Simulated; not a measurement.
All-electron atom: Ni in [Ar] 3d8 4s2. Method: scalar-relativistic Kohn-Sham, SOGGA, spin-unpolarised, spherical densities, finite nucleus; Fermi nuclear charge, rms radius 3.7757 fm; computed with a radial shooting solver on a logarithmic mesh with Libxc functionals.

Local quantities along the radius. ELF = 1/(1 + alpha^2) is the electron localisation function; alpha = (tau - tau_W)/tau_unif compares the Pauli kinetic energy density with that of the uniform gas; -r V(r) is the screened charge that the Kohn-Sham potential presents (atomic units); r v_xc is r times the local exchange-correlation potential (hartree bohr). tau is taken from the large components.

r (bohr),ELF,alpha,-r V(r),r v_xc
0.004252,1.000,0.01870,27.57,-0.1192
0.005671,1.000,0.02057,27.41,-0.1482
0.007564,0.999,0.02359,27.21,-0.1843
0.01009,0.999,0.02854,26.94,-0.2284
0.01346,0.999,0.03697,26.59,-0.2802
0.01795,0.997,0.05237,26.12,-0.3382
0.02394,0.993,0.08325,25.53,-0.3985
0.03192,0.977,0.1528,24.77,-0.4544
0.04258,0.903,0.3279,23.84,-0.4965
0.05679,0.627,0.7715,22.70,-0.5191
0.07574,0.315,1.473,21.32,-0.5320
0.101,0.339,1.396,19.74,-0.5957
0.1347,0.636,0.7562,17.95,-0.7358
0.1812,0.811,0.4828,15.90,-0.8471
0.2416,0.729,0.6103,13.74,-0.8570
0.3223,0.282,1.597,11.46,-0.7717
0.4298,0.257,1.699,9.184,-0.8205
0.5733,0.671,0.6997,6.984,-1.017
0.7646,0.770,0.5471,4.949,-1.101
1.02,0.621,0.7814,3.345,-1.019
1.36,0.305,1.509,2.217,-0.8510
1.814,0.188,2.079,1.490,-0.7346
2.42,0.337,1.403,1.073,-0.7151
3.227,0.604,0.8099,0.7812,-0.6518
4.304,0.734,0.6015,0.5066,-0.4745
5.741,0.722,0.6200,0.3887,-0.3839
7.657,0.513,0.9744,0.2192,-0.2188
10.21,0.129,2.603,0.08501,-0.08500

On this mesh the ELF has minima near r = 0.087, 0.37, 1.8 bohr, which separate the shells, and maxima near 0.18 (0.81), 0.76 (0.77), 5.0 (0.75).

Self-consistent cycle (total energy in hartree, residual of the potential): 1: -1518.294930, 2e+00; 2: -1518.789408, 1e+00; 3: -1519.019792, 3e-01; 4: -1519.024564, 9e-02; 5: -1519.022763, 1e-01; 6: -1519.026030, 3e-02; 7: -1519.026205, 8e-03; 8: -1519.026220, 2e-03; 9: -1519.026221, 6e-05; 10: -1519.026221, 5e-05; 11: -1519.026221, 2e-05; 12: -1519.026221, 7e-07; 13: -1519.026221, 1e-08; 14: -1519.026221, 5e-09.

Timing: the calculation behind this took 0.14 s (wall time) on one thread (processor not recorded).
